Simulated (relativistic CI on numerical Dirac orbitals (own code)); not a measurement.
# Radial parameters of Cf¹⁰⁺

Computed by Dirac-Coulomb-Breit CI, orbitals from a KLI potential per configuration, QED by a radiative potential, unscaled Slater integrals (own radial code, finite nucleus).

Slater integrals F^k, G^k are unscaled and averaged over j, outside the closed core [Xe] 4f14 5d10 6s2; ζ comes from projecting the Hamiltonian with its Breit term on Σ l·s of the shell.

- 5f⁶6p²: F^2(5f,5f) = 105540, F^4(5f,5f) = 70377, F^6(5f,5f) = 52229, ζ(5f) = 4322.8, F^2(6p,6p) = 78508, F^2(5f,6p) = 72728, G^2(5f,6p) = 41265, G^4(5f,6p) = 32348, ζ(6p) = 107700 cm⁻¹; <r>(5f) = 0.9663, <r^2>(5f) = 1.077, <r>(6p) = 1.375, <r^2>(6p) = 2.101 (bohr units).
- 5f⁷7s: F^2(5f,5f) = 105440, F^4(5f,5f) = 70334, F^6(5f,5f) = 52202, ζ(5f) = 4079.9, G^3(5f,7s) = 8266.8 cm⁻¹; <r>(5f) = 0.9683, <r^2>(5f) = 1.081, <r>(7s) = 2.192, <r^2>(7s) = 5.3 (bohr units).

Averages of the first 2 configurations, taken without configuration mixing, which lowers the lowest level and can move excited configurations by several eV; other configurations of the list can lie among them:

| Configuration | Parity | States | Average energy above the lowest level (eV) |
| --- | --- | --- | --- |
| 5f⁶6p² | even | 45045 | 39.9 |
| 5f⁷7s | odd | 6864 | 106.7 |

Run time: the run behind this took 11 s on one thread (processor not recorded).
